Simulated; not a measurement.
Species: Fr30+. Configuration: [Kr] 4d10 4f11. Calculated with a radial shooting solver on a logarithmic mesh with Libxc functionals: scalar-relativistic Kohn-Sham, BLYP, spin-polarised, spherical densities, finite nucleus; open shells are filled with parallel spins first (spin-orbit coupling, left out, can overturn this in heavy ions); Fermi nuclear charge, rms radius 5.6951 fm.

Unscreened Slater integrals over Kohn-Sham orbitals (eV). They are taken over the spin-up orbitals.

F0(4f,4f): 67.796
F2(4f,4f): 35.445
F4(4f,4f): 23.008
F6(4f,4f): 16.792
F0(4f,4d): 65.960
F2(4f,4d): 32.996
F4(4f,4d): 21.449
G1(4f,4d): 35.674
G3(4f,4d): 23.968
G5(4f,4d): 17.416
F0(4f,4p): 66.809
F2(4f,4p): 33.915
G2(4f,4p): 28.181
G4(4f,4p): 20.284
F0(4d,4d): 65.190
F2(4d,4d): 33.318
F4(4d,4d): 22.555
F0(4d,4p): 65.923
F2(4d,4p): 33.919
G1(4d,4p): 42.634
G3(4d,4p): 27.078
F0(4p,4p): 66.817
F2(4p,4p): 34.924

Derived for the open shells (J is the average intra-shell exchange parameter used in DFT+U). 4f: F4/F2 = 0.649, F6/F2 = 0.474, J = (286 F2 + 195 F4 + 250 F6)/6435 = 2.925 eV.

Cost: the calculation behind this took 0.23 s (wall time) on one thread (processor not recorded).
